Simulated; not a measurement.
AlCOF3⁺, that is Al(CO)F3 with one electron fewer. Charge 1, multiplicity 2. Geometry r2SCAN-D4/def2-SVP, that of the neutral singlet; atoms count from 1.

```xyz
6

Al   -0.126   -0.678   -0.433
C     0.209    1.128    0.717
O     0.382    2.062    1.317
F     1.217   -0.545   -1.398
F    -1.600   -0.239   -1.054
F    -0.083   -1.728    0.851
```

Q: Estimate the Mulliken populations from the PBE0/def2-TZVP orbitals of the program.

A: 
```csv
atom,charge (e),spin (α − β)
Al1,0.87,-0.06
C2,0.19,0.00
O3,0.15,0.00
F4,-0.07,0.35
F5,-0.07,0.35
F6,-0.07,0.35
```
Mulliken values depend strongly on the basis.

Q: Where does the spin sit?

A: Summed by element: Al -0.06, C 0.00, O 0.00, F 1.06, of 1 unpaired in all. Largest on single atoms: F6 0.35, F5 0.35, F4 0.35.

Q: And the Mayer bond orders between heavy atoms (over 0.3)?

A: Al1–C2 0.56 (2.17 Å); Al1–F4 1.00 (1.66 Å); Al1–F5 1.00 (1.66 Å); Al1–F6 1.00 (1.66 Å); C2–O3 2.60 (1.12 Å).
